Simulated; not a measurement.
The numbers below are computed, except where a source is named.
Task: The table gives one normalised radial function P(r) = r R(r) of Th6+ in [Xe] 4f14 5d9 6s2 6p4 7s1 (r in bohr). Level of theory: non-relativistic Kohn-Sham, PBE, spin-polarised, spherical densities, point nucleus; open shells are filled with parallel spins first (spin-orbit coupling, left out, can overturn this in heavy ions); relativity is left out, which matters for an element this heavy (a radial shooting solver on a logarithmic mesh with Libxc functionals).

r         P
0.001916   0.0554
0.002597   0.0703
0.003548   0.0875
0.004809   0.1043
0.006569   0.1178
0.008903   0.1212
0.01216    0.1055
0.01648    0.0620
0.02252   -0.0161
0.03052   -0.1124
0.0417    -0.1883
0.05651   -0.1718
0.0772    -0.0155
0.1046     0.2013
0.1429     0.2630
0.1937     0.0032
0.2647    -0.3493
0.3587    -0.2633
0.4861     0.2798
0.6641     0.5549
0.9        0.0178
1.23      -0.7816
1.666     -0.9482
2.277     -0.5215
3.085     -0.1429
4.215     -0.0155
5.713     -0.0006
7.804     0.0000

Which n and l does it have? It may be an empty orbital.

Result: n = 6, l = 0: the number of nodes gives n - l - 1 = 5, the rise at small r (about r^(l+1)) gives l, and the extent must fit the shell. The curve is that of 6s down; the table hardly tells the two spins apart. 6s down: eigenvalue -97.316 eV, 5 radial nodes at r = 0.0213, 0.0789, 0.194, 0.421, 0.906 bohr, <r> = 1.60 bohr, 90 % of the charge inside 2.24 bohr.

The calculation behind this took 0.26 s on one thread (processor not recorded).
